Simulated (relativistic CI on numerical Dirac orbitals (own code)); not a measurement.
## Level scheme of Am XLI

Calculated at this level of theory: Dirac-Coulomb-Breit CI, KLI orbitals optimised for each configuration, model QED, unscaled Slater integrals (own radial code, finite nucleus).

Configurations in the expansion (outside the closed core [Ar] 3d10): 4s²4p⁶4d¹⁰4f⁹, 4s²4p⁶4d⁹4f¹⁰, 4s²4p⁶4d¹⁰4f⁸5s, 4s²4p⁶4d⁸4f¹¹, 4s²4p⁶4d¹⁰4f⁷5s², 4s²4p⁶4d¹⁰4f⁸5p, 4s²4p⁵4d¹⁰4f¹⁰, 4s²4p⁶4d¹⁰4f⁸5d, 4s4p⁶4d¹⁰4f¹⁰, 4p⁶4d¹⁰4f¹¹, 4s4p⁵4d¹⁰4f¹¹. Levels of other configurations are missing.

The lowest level is 4s²4p⁶4d¹⁰4f⁹ ⁶H°15/2, with 40 % of that term; Hund's rules for 4s²4p⁶4d¹⁰4f⁹ give ⁶H° with J = 15/2, in agreement.

```tsv
No.	Configuration	Term	J	E (cm⁻¹)	%	Next component (%)
1	4s²4p⁶4d¹⁰4f⁹	⁶H°	15/2	0.0	40	37 ⁴I°
2	4s²4p⁶4d¹⁰4f⁹	⁴F°	9/2	30575.7	39	19 ²G°
3	4s²4p⁶4d¹⁰4f⁹	⁴G°	11/2	40854.7	41	19 ⁶F°
4	4s²4p⁶4d¹⁰4f⁹	²P°	3/2	57422.5	27	27 ⁴D°
5	4s²4p⁶4d¹⁰4f⁹	²D°	5/2	93152.3	27	21 ²F°
6	4s²4p⁶4d¹⁰4f⁹	⁶H°	13/2	100868.9	63	26 ⁴I°
7	4s²4p⁶4d¹⁰4f⁹	²F°	7/2	102106.8	29	20 ⁴D°
8	4s²4p⁶4d¹⁰4f⁹	⁶H°	15/2	117416.1	37	21 ²L°
9	4s²4p⁶4d¹⁰4f⁹	⁶F°	11/2	122084.7	43	25 ⁴G°
10	4s²4p⁶4d¹⁰4f⁹	⁴F°	7/2	128172.8	32	24 ⁶F°
11	4s²4p⁶4d¹⁰4f⁹	⁶F°	9/2	129876.2	28	25 ⁴G°
12	4s²4p⁶4d¹⁰4f⁹	⁴D°	1/2	145517.3	51	28 ⁶F°
13	4s²4p⁶4d¹⁰4f⁹	⁴K°	17/2	145899.8	47	24 ⁴L°
14	4s²4p⁶4d¹⁰4f⁹	⁴D°	5/2	149170.7	39	34 ⁶F°
15	4s²4p⁶4d¹⁰4f⁹	⁴M°	21/2	152530.3	60	34 ²N°
16	4s²4p⁶4d¹⁰4f⁹	⁴L°	19/2	154359.1	51	24 ²M°
17	4s²4p⁶4d¹⁰4f⁹	⁴H°	13/2	169062.5	31	17 ⁴K°
18	4s²4p⁶4d¹⁰4f⁹	⁴G°	5/2	172271.1	24	22 ⁴P°
19	4s²4p⁶4d¹⁰4f⁹	²I°	11/2	173267.8	23	19 ²H°
20	4s²4p⁶4d¹⁰4f⁹	²H°	9/2	174787.3	26	17 ⁴F°
21	4s²4p⁶4d¹⁰4f⁹	⁴P°	3/2	181558.8	33	17 ⁶P°
22	4s²4p⁶4d¹⁰4f⁹	⁶P°	7/2	188308.8	31	25 ⁴D°
23	4s²4p⁶4d¹⁰4f⁹	²K°	15/2	188594.8	38	21 ⁴I°
24	4s²4p⁶4d¹⁰4f⁹	²H°	9/2	192961.5	35	27 ²G°
25	4s²4p⁶4d¹⁰4f⁹	⁴F°	3/2	198921.4	40	34 ²D°
26	4s²4p⁶4d¹⁰4f⁹	⁴G°	7/2	201064.3	33	21 ²F°
27	4s²4p⁶4d¹⁰4f⁹	²F°	5/2	201205.7	30	25 ⁴F°
28	4s²4p⁶4d¹⁰4f⁹	⁴I°	11/2	203058.3	22	21 ⁶H°
29	4s²4p⁶4d¹⁰4f⁹	²I°	13/2	215614.4	43	22 ²K°
30	4s²4p⁶4d¹⁰4f⁹	⁶H°	11/2	225373.6	33	29 ⁴G°
```

Energies count from the lowest computed level; ° marks odd parity.

The mean weight of the leading LS term, summed over parents, in these 30 levels is 37 %, and that of the leading jj configuration (from the same eigenvectors) 87 %, so the LS labels are nominal.

At this charge energies of transitions that change n are usually good to better than 1 %, and those within a shell (Δn = 0) to a few per cent. Terms inside the open d or f shell come out too wide with unscaled integrals, by 10 to 20 % near the neutral atom and by less at high charge.

LS names give the leading component of a level, which can be under half, so a name can repeat, a term be missing and a line seem to break the LS rules.

The calculation behind this took 18 s on one thread (processor not recorded).
